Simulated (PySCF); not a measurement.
Intended: CuF, triplet, at the fixed geometry below (an excited state; the ground state of CuF is a closed-shell singlet), HF/cc-pVDZ (PySCF).

Input for PySCF:
```python
from pyscf import gto, scf

mol = gto.Mole()
mol.atom = '''
    Cu   -0.45740000   -0.37720000   -0.61790000
    F     0.45740000    0.37720000    0.61790000
'''
mol.basis = 'cc-pvdz'
mol.spin = 4
mol.verbose = 5
mol.build()

mf = scf.UHF(mol)
mf.kernel()
```

The log (banner, timings and long lists left out):

```
PySCF version 2.14.0

[INPUT] verbose = 5
[INPUT] max_memory = 4000
[INPUT] num. atoms = 2
[INPUT] num. electrons = 38
[INPUT] charge = 0
[INPUT] spin (= nelec alpha-beta = 2S) = 4
[INPUT] symmetry False subgroup None
[INPUT] Mole.unit = angstrom
[INPUT] Symbol           X                Y                Z      unit          X                Y                Z       unit  Magmom
[...]
[INPUT] ---------------- BASIS SET ----------------
[INPUT] l, kappa, [nprim/nctr], expnt,             c_1 c_2 ...
[INPUT] F
[...]
                                2207              0.005553 -0.001308
                                502.8             0.028267 -0.006495
                                142.6             0.106444 -0.026691
                                46.47             0.286814 -0.07369
                                16.7              0.448641 -0.170776
                                6.356             0.264761 -0.112327
                                1.316             0.015333 0.562814
[...]
                                4.977             0.235718
                                1.347             0.508521
[...]
[INPUT] Cu
[...]
                                813166.5          6.065666e-05 -3.424801e-05 7.549245e-06 -1.523472e-06 -2.798812e-06
                                185054.4          0.0003188964 -0.0001801238 3.968892e-05 -8.014808e-06 -1.432517e-05
                                52414.66          0.001344687 -0.0007600455 0.00016772 -3.383992e-05 -6.270946e-05
                                17098.68          0.00486905 -0.002759348 0.0006095101 -0.0001231191 -0.000217949
                                6171.994          0.01561013 -0.00890097 0.001978846 -0.0003992085 -0.0007474316
                                2406.481          0.04452077 -0.02579378 0.005798049 -0.0011719 -0.002049271
                                997.2584          0.1103111 -0.06623861 0.01534158 -0.003096141 -0.005885203
                                433.9289          0.2220342 -0.1445927 0.03540484 -0.007171993 -0.01226885
                                196.2869          0.3133739 -0.244011 0.06702098 -0.01356621 -0.02683147
                                91.0428           0.2315121 -0.2504837 0.08026945 -0.01643989 -0.02479261
                                41.38425          0.0764092 0.02852577 -0.01927231 0.004107628 -0.005984746
                                19.93278          0.1103818 0.5115874 -0.3160129 0.06693964 0.1557124
[...]
  5.27219436e+00]
multiplicity <S^2> = 6.007236  2S+1 = 5.0028935
E1 = -2574.680596857963  E2 = 755.8998582888697  Ecoul = 831.4722280368525  Exc = -75.57236974798275
cycle= 48 E= -1738.13669792922  delta_E= -7.6e-10  |g|= 6.11e-06  |ddm|= 0.000276
  alpha mo_energy =
[-3.29383730e+02 -4.15078746e+01 -3.63112299e+01 -3.62933366e+01
 -3.62875583e+01 -2.62799940e+01 -5.72109390e+00 -4.05254644e+00
 -4.01660964e+00 -4.00672969e+00 -1.57298167e+00 -1.19610844e+00
 -1.18674489e+00 -1.13851631e+00 -1.13101317e+00 -1.12012846e+00
 -6.86456179e-01 -6.43448534e-01 -6.36989812e-01 -4.46051499e-01
 -2.32499035e-01  1.17764299e-02  8.56978867e-02  1.02675469e-01
  1.82049613e-01  2.05785326e-01  2.95386687e-01  4.28061629e-01
  4.28967928e-01  4.93373609e-01  5.05817900e-01  6.28802979e-01
  9.60447844e-01  1.33900387e+00  1.35882690e+00  1.36809802e+00
  1.58664486e+00  1.58820206e+00  1.65248163e+00  2.54173692e+00
  2.81211027e+00  2.82385677e+00  2.84324540e+00  2.84636933e+00
  2.87984043e+00  3.99408787e+00  3.99692060e+00  3.99696758e+00
  4.00039556e+00  4.20805647e+00  4.77914016e+00  4.79268865e+00
  4.79329597e+00  4.79505104e+00  4.81752766e+00  4.85061795e+00
  5.14171222e+00]
  beta  mo_energy =
[-3.29376864e+02 -4.14167299e+01 -3.62134811e+01 -3.62087917e+01
 -3.62075140e+01 -2.62655649e+01 -5.50411544e+00 -3.78909926e+00
 -3.77404599e+00 -3.75418953e+00 -1.52887390e+00 -1.06234945e+00
 -1.05048447e+00 -1.03063475e+00 -6.36321598e-01 -6.11368020e-01
 -5.98810868e-01 -4.54704847e-02 -3.62996357e-02 -1.58623624e-02
  6.43675599e-02  8.68507162e-02  1.17185054e-01  1.54197350e-01
  2.54024267e-01  2.88227353e-01  3.76455076e-01  5.09194048e-01
  5.34694434e-01  5.76185662e-01  5.95608028e-01  6.86157165e-01
  1.03374311e+00  1.41506504e+00  1.42506516e+00  1.45256673e+00
  1.60746627e+00  1.61234058e+00  1.67943823e+00  2.58346890e+00
  2.90091602e+00  2.90192034e+00  2.91279098e+00  3.05503268e+00
  3.06762418e+00  4.01539758e+00  4.01544843e+00  4.02452481e+00
  4.02590359e+00  4.26966267e+00  4.86290571e+00  4.89858952e+00
  4.91193046e+00  4.95101705e+00  4.99654048e+00  5.01790961e+00
  5.27219519e+00]
multiplicity <S^2> = 6.0072356  2S+1 = 5.0028934
E1 = -2574.680540249498  E2 = 755.8998016803444  Ecoul = 831.4721688172451  Exc = -75.57236713690077
Extra cycle  E= -1738.13669792928  delta_E= -6.05e-11  |g|= 4.4e-06  |ddm|= 9.14e-06
converged SCF energy = -1738.13669792928  <S^2> = 6.0072356  2S+1 = 5.0028934
```

Problem. Find the mistake and give the fix.

Solution. The spin was typed as 4, another state of the same parity. The run ends without an error, but with the wrong result: -1738.13670 Eh against -1738.42849 Eh for the correct input (183.1 kcal/mol). Signs: electrons (alpha, beta) 21, 17 in place of 20, 18; <S^2> 6.01 in place of 2.00. Mend: spin=2.
```diff
 mol.basis = 'cc-pvdz'
-mol.spin = 4
+mol.spin = 2
 mol.build()
```
